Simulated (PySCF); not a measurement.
Species: oxepane, C6H12O.
Numbering: `[CH2:1]1[CH2:2][CH2:3][CH2:4][O:5][CH2:6][CH2:7]1` (hydrogens: H8, H9 on C1; H10, H11 on C2; H12, H13 on C3; H14, H15 on C4; H16, H17 on C6; H18, H19 on C7)

Geometry (PBE0-D3(BJ)/def2-SVP, Å), atoms numbered from 1 in this order:
```xyz
19
C6H12O angstrom
C     -0.5366    1.3715    0.2819
C      0.7710    1.2866   -0.5059
C      1.6399    0.0710   -0.2036
C      0.9166   -1.2668   -0.2505
O      0.0182   -1.3959    0.8209
C     -1.3193   -1.0627    0.5726
C     -1.5424    0.2889   -0.1081
H     -0.3315    1.3254    1.3656
H     -0.9880    2.3593    0.0954
H      0.5225    1.2961   -1.5832
H      1.3651    2.1984   -0.3285
H      2.4926    0.0447   -0.9036
H      2.0693    0.1629    0.8087
H      0.4083   -1.4140   -1.2243
H      1.6518   -2.0827   -0.1520
H     -1.7970   -1.0611    1.5651
H     -1.8180   -1.8576   -0.0204
H     -2.5686    0.6121    0.1325
H     -1.5222    0.1722   -1.2056
```

All values: PBE0/pcSseg-1 and wB97X-D/def2-SVPD (PySCF, non-relativistic), on one gas-phase PBE0-D3(BJ)/def2-SVP geometry that isn't relaxed in the solvent. The solvent is an IEF-PCM continuum (Bondi radii, 1.10 Å for H, scaled by 1.2). Only the electrostatic response of the medium enters.

Gas phase at PBE0/pcSseg-1: HOMO -7.11 eV, LUMO 1.41 eV, dipole 1.33 D.

Task: What does the continuum do to the energy, the frontier levels and the dipole at PBE0/pcSseg-1 in cyclohexane and acetonitrile?

Result: 
```json
{"solvent": "cyclohexane", "ε": "2.017", "E(solvent) − E(gas) (kcal/mol)": "-1.06", "polarisation term (kcal/mol)": "-1.11", "distortion of the solute (kcal/mol)": "0.05", "HOMO (eV)": "-7.11", "LUMO (eV)": "1.50", "dipole (D)": "1.49"}
{"solvent": "acetonitrile", "ε": "35.69", "E(solvent) − E(gas) (kcal/mol)": "-2.74", "polarisation term (kcal/mol)": "-3.13", "distortion of the solute (kcal/mol)": "0.39", "HOMO (eV)": "-7.16", "LUMO (eV)": "1.60", "dipole (D)": "1.82"}
```

Polarisation term: ½ Σ q·V over the induced surface charges. Distortion: the rise of the solute's own energy as its density leaves the gas-phase optimum. From cyclohexane to acetonitrile the lowering changes by a factor 2.59, Onsager's factor (ε − 1)/(2ε + 1) by 2.37 and ε itself by 17.7.

Task: Which radius a makes the point-dipole formula ΔE = −[(ε − 1)/(2ε + 1)]·μ²/a³ give the value in acetonitrile, with the gas-phase dipole?

Result: μ = 0.523 au and |ΔE| = 0.00437 Eh give a = 1.64 Å; the farthest nucleus lies 2.72 Å from the centroid of the nuclei, so such a sphere wouldn't even hold the nuclei. The formula assumes a rigid point dipole at the centre of a sphere.

Task: Give the dipole vector in the frame of the coordinates (D, pointing from negative to positive charge), gas and acetonitrile.

Result: Gas (-0.35, 0.69, -1.08), solvent (-0.50, 0.85, -1.53). Its length changes by +37 % and its direction by 3°.

Task: Which ESP-fitted charges (PBE0/pcSseg-1) respond most in acetonitrile (means over atoms taken as equivalent)?

Result: 
```json
{"atoms": "O5", "environment": "cyclic ether oxygen", "gas (e)": "-0.397", "solvent (e)": "-0.450", "change": "-0.053"}
{"atoms": "C3/C7", "environment": "ring CH2 carbon", "gas (e)": "-0.062", "solvent (e)": "-0.055", "change": "+0.007"}
{"atoms": "H14/H15/H16/H17", "environment": "methylene hydrogen", "gas (e)": "+0.051", "solvent (e)": "+0.057", "change": "+0.006"}
{"atoms": "C1/C2", "environment": "ring CH2 carbon", "gas (e)": "-0.045", "solvent (e)": "-0.051", "change": "-0.006"}
{"atoms": "C4/C6", "environment": "sp3 carbon bound to oxygen", "gas (e)": "+0.078", "solvent (e)": "+0.083", "change": "+0.005"}
{"atoms": "H12/H13/H18/H19", "environment": "methylene hydrogen", "gas (e)": "+0.032", "solvent (e)": "+0.034", "change": "+0.002"}
{"atoms": "H8/H9/H10/H11", "environment": "methylene hydrogen", "gas (e)": "+0.030", "solvent (e)": "+0.032", "change": "+0.002"}
```

Task: Which Mayer bond orders change most in acetonitrile?

Result: 
```
  bond  length (Å)    gas  solvent  change
 C4–O5       1.404  0.919    0.907  -0.012
 O5–C6       1.401  0.941    0.930  -0.011
 C6–C7       1.530  1.019    1.025  +0.006
 C3–C4       1.522  1.034    1.037  +0.003
C2–H10       1.106  0.948    0.946  -0.002
C7–H18       1.102  0.953    0.951  -0.002
C7–H19       1.104  0.949    0.947  -0.002
 C7–C1       1.528  1.009    1.010  +0.001
```

Gas phase at wB97X-D/def2-SVPD: HOMO -9.08 eV, LUMO 2.38 eV, dipole 1.37 D.

Task: What does the continuum do to the energy, the frontier levels and the dipole at wB97X-D/def2-SVPD in cyclohexane and acetonitrile?

Result: 
| solvent | ε | E(solvent) − E(gas) (kcal/mol) | polarisation term (kcal/mol) | distortion of the solute (kcal/mol) | HOMO (eV) | LUMO (eV) | dipole (D) |
| --- | --- | --- | --- | --- | --- | --- | --- |
| cyclohexane | 2.017 | -1.07 | -1.13 | 0.06 | -9.08 | 2.45 | 1.56 |
| acetonitrile | 35.69 | -2.82 | -3.33 | 0.51 | -9.13 | 2.49 | 1.96 |

The atom shares or the degeneracy of the LUMO differ from the gas phase in acetonitrile, so that column needn't follow one orbital.

Task: How does the static polarisability (wB97X-D/def2-SVPD, frozen core, with the continuum's full static response) change?

Result: 
| medium | isotropic (au) | principal values (au) | ⟨r²⟩ of the electrons (bohr²) |
| --- | --- | --- | --- |
| gas | 74.1 | 66.4, 75.4, 80.6 | 753.6 |
| cyclohexane | 83.3 | 75.4, 84.4, 90.0 | 753.4 |
| acetonitrile | 100.7 | 96.4, 100.1, 105.6 | 753.1 |

The isotropic value in acetonitrile is 1.36 times the gas-phase one; no cavity-field correction is applied. ⟨r²⟩ is taken about the centre of nuclear charge.

Note: wB97X-D ran without an empirical dispersion term, which enters the total energy and its gradient alone.

Wall times with 19 atoms in the input: PBE0/pcSseg-1 NMR shielding (3 runs), 18 to 30 s each; TDDFT wB97X-D/def2-SVPD (3 runs), 44 to 72 s each. They ran on one thread (processor not recorded). The times give a sense of scale, and aren't a controlled comparison.
